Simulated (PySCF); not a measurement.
**BEt2F: computed shieldings and shifts**

BEt2F, C4H10BF, point group C1.

Bonds: B1-C2, B1-C9, B1-F16, C2-C3, C9-C10. C2 carries H4, H5; C3 carries H6, H7, H8; C9 carries H11, H12; C10 carries H13, H14, H15.

GIAO calculations in PySCF on the PBE0-D3(BJ)/def2-SVP structure: isolated species, non-relativistic, equivalent atoms averaged; basis pcSseg-1.

Q: Give the isotropic shieldings (ppm) with KT2, PBE0.

A: 
| atoms | environment | KT2 | PBE0 |
| --- | --- | --- | --- |
| F16 | fluorine bonded to B | 176.8 | 193.9 |
| C2/C9 | carbon bonded to C, B, 2 H | 167.6 | 169.6 |
| C3/C10 | carbon bonded to C, 3 H | 174.6 | 176.4 |
| B1 | boron bonded to 2 C, F | 43.6 | 40.1 |
| H6/H7/H8/H13/H14/H15 | hydrogen on a carbon bonded to C | 30.22 | 30.31 |
| H4/H5/H11/H12 | hydrogen on a carbon bonded to C, B | 30.36 | 30.48 |
| HOMO–LUMO gap (eV) | – | 5.51 | 7.94 |

Q: And the chemical shifts, against references computed in the same way?

A: 
| atoms | nucleus, reference | KT2 | PBE0 |
| --- | --- | --- | --- |
| F16 | ¹⁹F, CFCl3 | -38.2 | -16.6 |
| C2/C9 | ¹³C, TMS | 15.6 | 14.8 |
| C3/C10 | ¹³C, TMS | 8.6 | 8.0 |
| B1 | ¹¹B, BF3·OEt2 | 56.3 | 60.6 |
| H6/H7/H8/H13/H14/H15 | ¹H, TMS | 0.96 | 0.95 |
| H4/H5/H11/H12 | ¹H, TMS | 0.82 | 0.78 |

Q: Which part of the shielding of F16 depends on the functional?

A: Diamagnetic: KT2 472, PBE0 470 ppm; paramagnetic: KT2 -295, PBE0 -276 ppm. The diamagnetic part, set mainly by inner electrons, hardly moves; the paramagnetic part goes with low-lying magnetically allowed excitations and carries the spread.

Q: What couplings does B3LYP/pcJ-1 (spin–dipole term only in couplings to heteroatoms) give?

A: ¹J(B1,F16) = -183.1, ¹J(C3,H6) = 134.2, ¹J(C2,H4) = 125.9, ¹J(B1,C2) = 61.1, ¹J(C2,C3) = 30.6, ²J(C2,F16) = 21.7, ²J(H6,H7) = -14.2, ²J(H4,H5) = -12.7, ²J(C2,C9) = 9.9, ²J(C3,H4) = -5.6, ²J(B1,H4) = -5.4, ²J(C2,H6) = -2.5, ³J(H4,F16) = 17.5, ³J(H4,H6) = 9.4 Hz (averaged over equivalent pairs; isotopes ¹¹B, ¹⁹F, ¹³C, ¹H).

Unscaled 19F shifts against computed CFCl3 carry errors that often reach 10 to 50 ppm.

Wall-clock times with 16 atoms in the input: PBE0/pcSseg-1 NMR shielding, 30 s; KT2/pcSseg-1 NMR shielding, 30 s; B3LYP/pcJ-1 indirect spin-spin coupling, 79 s. They ran on one thread of Arm Neoverse N1. The times give a sense of scale, and aren't a controlled comparison. The hosts were shared, so the times are rough.
